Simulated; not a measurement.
One change: `BB(C)C` becomes `CB(C)[SiH2]N`.

PBE0-D4/def2-TZVP geometries, multiplicity 1. Each molecule was computed in one conformer, which needn't be the lowest.

```json
{"property": "LUMO energy (ωB97M-V/def2-TZVPP) / eV", "`BB(C)C`": "0.43"}
{"property": "size of the dipole moment (B3LYP/def2-TZVPP) / D", "`BB(C)C`": "0.69"}
{"property": "HOMO–LUMO gap (B3LYP/def2-TZVPP) / eV", "`BB(C)C`": "5.83"}
{"property": "HOMO–LUMO gap (PBE/def2-TZVPP) / eV", "`BB(C)C`": "3.90"}
{"property": "HOMO–LUMO gap (PBE0/def2-TZVPP) / eV", "`BB(C)C`": "6.22"}
{"property": "zero-point energy (PBE0-D4/def2-TZVP) / kJ/mol", "`BB(C)C`": "252.4"}
```

**Question.** What does the change do to each property? (Best estimate.)

**Answer.** Computed: 
```json
{"property": "LUMO energy (ωB97M-V/def2-TZVPP) / eV", "`CB(C)[SiH2]N`": "0.83", "shift": "0.40"}
{"property": "size of the dipole moment (B3LYP/def2-TZVPP) / D", "`CB(C)[SiH2]N`": "1.82", "shift": "1.13"}
{"property": "HOMO–LUMO gap (B3LYP/def2-TZVPP) / eV", "`CB(C)[SiH2]N`": "5.03", "shift": "-0.80"}
{"property": "HOMO–LUMO gap (PBE/def2-TZVPP) / eV", "`CB(C)[SiH2]N`": "3.16", "shift": "-0.74"}
{"property": "HOMO–LUMO gap (PBE0/def2-TZVPP) / eV", "`CB(C)[SiH2]N`": "5.40", "shift": "-0.82"}
{"property": "zero-point energy (PBE0-D4/def2-TZVP) / kJ/mol", "`CB(C)[SiH2]N`": "312.1", "shift": "59.7"}
```

With PBE0 the HOMO rises by 1.15 eV and the LUMO rises by 0.32 eV, so the gap narrows by about 0.83 eV. PBE moves the HOMO by 1.11 eV and ωB97M-V by 1.22 eV. The zero-point energy changes by 59.7 kJ/mol with +9 modes. Dipoles are sizes alone; their direction can turn.

B3LYP here is the variant with VWN-RPA as its local correlation; programs differ in this.

Positive LUMOs are unbound, so they and the gaps depend on the basis.

Wall-clock times of runs on species here (12 to 15 atoms): PBE0-D4/def2-TZVPP single point (2 runs), 2.7 to 3.8 s each; B97M-V/def2-TZVPP single point (2 runs), 8 to 9.5 s each; wB97M-V/def2-TZVPP single point (2 runs), 12 to 13 s each; PBE0-D4/def2-TZVP relaxation (2 runs), 22 to 60 s each; PBE0-D4/def2-TZVP vibrational analysis (2 runs), 2.4 to 3.1 min each. They ran on 2 to 4 threads of Arm Neoverse V2 (where recorded). Some hosts were shared, and the program was a development build.
